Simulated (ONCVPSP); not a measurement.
# Debugging a pseudopotential input (U, ONCVPSP 4.0.1)

Command:

```bash
oncvpsp.x < U.dat > U.out
```

Input:

```
# ATOM AND REFERENCE CONFIGURATION
# atsym  z   nc   nv     iexc    psfile
  U 92.00   13    5  -116133      upf
#
#   n    l    f
    1    0    2.00
    2    0    2.00
    2    1    6.00
    3    0    2.00
    3    1    6.00
    3    2   10.00
    4    0    2.00
    4    1    6.00
    4    2   10.00
    4    3   14.00
    5    0    2.00
    5    1    6.00
    5    2   10.00
    5    3    3.00
    6    0    2.00
    6    1    6.00
    6    2    1.50
    7    0    1.50
#
# PSEUDOPOTENTIAL AND OPTIMIZATION
# lmax
    2
#
#   l,   rc,      ep,       ncon, nbas, qcut
    0    2.45    0.00    4    8    5.20
    1    1.95    0.00    3    8    4.60
    2    3.45    0.00    3    7    4.70
    3    1.25    0.00    5    9   10.20
#
# LOCAL POTENTIAL
# lloc, lpopt,  rc(5),   dvloc0
    3    5    1.25    0.00
#
# VANDERBILT-KLEINMAN-BYLANDER PROJECTORs
# l, nproj, debl
    0    3    2.30
    1    2    1.40
    2    2    2.50
    3    0    3.00
#
# MODEL CORE CHARGE
# icmod, fcfact, rcfact
    1    0.45    0.00
#
# LOG DERIVATIVE ANALYSIS
# epsh1, epsh2, depsh
   -3.00    5.00    0.02
#
# OUTPUT GRID
# rlmax, drl
    6.00    0.01
#
# TEST CONFIGURATIONS
# ncnf
    4
# nvcnf
#   n    l    f
    5
    5    3    3.00
    6    0    2.00
    6    1    6.00
    6    2    1.00
    7    0    2.00
#
    5
    5    3    3.00
    6    0    2.00
    6    1    6.00
    6    2    1.00
    7    0    1.00
#
    5
    5    3    3.00
    6    0    2.00
    6    1    6.00
    6    2    1.00
    7    0    0.00
#
    5
    5    3    3.00
    6    0    2.00
    6    1    6.00
    6    2    2.00
    7    0    1.00
#
```

This is an input that runs to its end, with one change: lmax lowered by one with the lists unchanged. The unchanged file is no sound one. Note: ghosts flagged at negative energy: s at -55.8 eV, p at -26.2 eV; GHOST(+) flagged for d at 53.3 eV. A true bound ghost makes a file unfit for plane-wave use.

Task: How does the run end?

Result: The program refuses the input: "Read ERROR, input data file line 33".

```
ONCVPSP  (Optimized Norm-Conservinng Vanderbilt PSeudopotential)
scalar-relativistic version 4.0.1

Read ERROR, input data file line  33
Program will stop
```
